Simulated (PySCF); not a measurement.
How the method moves the HOMO and LUMO of `FC(Cl)(Cl)[C@@H]1CO1`

C3H3Cl2FO.
Atom-mapped SMILES: `[F:1][C:2]([Cl:3])([Cl:4])[C@@H:5]1[CH2:6][O:7]1` (hydrogens: H8 on C5; H9, H10 on C6)

Structure used (PBE0-D3(BJ)/def2-SVP), in Å, numbered top down from 1:
```
atom  x, y, z in Å
F1    -1.8366   -0.4758   -1.2962
C2    -1.1904   -0.0486   -0.2017
Cl3   -1.4150    1.7000   -0.0683
Cl4   -1.8931   -0.8721    1.2123
C5     0.2688   -0.4384   -0.2960
C6     1.3245    0.2790    0.4065
O7     1.1286    0.4141   -0.9878
H8     0.3701   -1.5136   -0.5012
H9     2.2204   -0.2735    0.7134
H10    1.0669    1.1600    1.0060
```

Basis pcSseg-1 throughout (PySCF), one geometry. The structure is a single PBE0-D3(BJ)/def2-SVP conformer in the gas phase; no vibrational or solvent corrections.

Problem. How do the orbital energies, the gap and the dipole change with the method?

Solution. 
```csv
method,kind,HOMO (eV),LUMO (eV),gap (eV),μ (D),SCF cycles
OPBE,GGA,-6.93,-1.29,5.64,2.17,16
KT3,GGA,-7.13,-1.45,5.67,2.16,16
KT2,GGA,-7.14,-1.52,5.62,2.23,16
B3LYP,global hybrid,-8.34,-0.57,7.77,2.36,14
BHandHLYP,global hybrid,-10.24,0.90,11.13,2.58,13
wB97X-D,range-separated hybrid,-10.60,1.48,12.08,2.48,14
LC-wPBE,range-separated hybrid,-11.44,2.17,13.61,2.47,14
HF,Hartree–Fock,-12.57,3.97,16.54,2.83,11
```

The HOMO spans 5.64 eV, from OPBE down to HF, and the gap runs from 5.62 eV (KT2) to 16.54 eV (HF). Over the methods OPBE (0 %), KT3 (0 %), KT2 (0 %), B3LYP (20 %), BHandHLYP (50 %), HF (100 %), a straight line through the gap against the share of exact exchange rises by 1.09 eV for each 10 % (correlation coefficient 1.000). The dipole ranges from 2.16 D (KT3) to 2.83 D (HF). This basis has no diffuse functions.

Time and hardware: 8 timed runs behind this (inputs of 10 atoms) took 6.6 to 21 s of wall time each (median 17 s), on one thread of Arm Neoverse V2. For example: HF/pcSseg-1 NMR shielding, 6.6 s; BHandHLYP/pcSseg-1 NMR shielding, 12 s; wB97X-D/pcSseg-1 NMR shielding, 16 s; KT2/pcSseg-1 NMR shielding, 17 s; KT3/pcSseg-1 NMR shielding, 17 s; LC-wPBE/pcSseg-1 NMR shielding, 21 s. The times give a sense of scale, and aren't a controlled comparison. The hosts were shared with other jobs.
